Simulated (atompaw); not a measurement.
## LDA (PW92) PAW (atompaw) dataset for palladium, scalar-relativistic all-electron reference.

| Property | Result |
| --- | --- |
| Element | Pd (Z = 46) |
| Generator | atompaw 4.2.0.5 |
| Type | PAW |
| Functional | LDA (PW92) |
| Relativity | scalar-relativistic |
| Frozen core | [Kr] |
| Valence charge | 10 |
| Reference configuration | 4d10 5s0 5p0 |
| Partial waves | 5s (bound, empty); 5s channel at 2.85 Ry; 5p (bound, empty); 5p channel at 1.4 Ry; 4d (bound); 4d channel at 0.15 Ry |
| Local potential | troulliermartins scheme with l = 3 at 0.5 Ry, radius 2.35 bohr |
| Core correction | smooth core density matched at 2.70 bohr |
| Augmentation charge | besselshape compensation charge, radius 2.85 bohr; PAW radius 3.00 bohr; waves and projectors: bloechl |

All-electron outer shells of the reference configuration (LDA (PW92), scalar-relativistic, ld1.x):

```json
{"shell": "4s", "level (eV)": "-85.44", "outermost node (bohr)": "0.45", "outermost maximum (bohr)": "0.85"}
{"shell": "4p", "level (eV)": "-51.36", "outermost node (bohr)": "0.46", "outermost maximum (bohr)": "0.91"}
{"shell": "4d", "level (eV)": "-4.31", "outermost node (bohr)": "0.45", "outermost maximum (bohr)": "1.10"}
{"shell": "5s", "level (eV)": "-3.61", "outermost node (bohr)": "1.15", "outermost maximum (bohr)": "2.64"}
{"shell": "5p", "level (eV)": "-0.36", "outermost node (bohr)": "1.31", "outermost maximum (bohr)": "4.09"}
```

Results:

| Quantity | Value |
| --- | --- |
| Cutoffs needed | 35 Ry and 40 Ry (the cutoffs (Ry, on a coarse ladder) from which the occupation-weighted sum of valence levels, in a spherical-Bessel basis at the reference potential, stays within 10 and 1 mRy of its value at 400 Ry) |
| Ghost test | ghost states, extra bound levels that the all-electron valence spectrum of the same l lacks: s at -23.9 eV, p at -5.5 eV; a true bound ghost makes a file unfit for plane-wave use (spherical-Bessel basis up to 400 Ry, 20 bohr box) |
| Lowest eigenvalue of the overlap operator | 0.03 (p channel) |
| Overlap eigenvalues printed by atompaw (projector basis) | 0.048, 0.0538, 0.195, 0.213, 2.94, 3.04 |
| Share of each valence orbital outside the PAW sphere | 5s 54 %, 5p 88 %, 4d 6 % |

Generation and tests took about 9.8 s on one core of a shared server CPU.
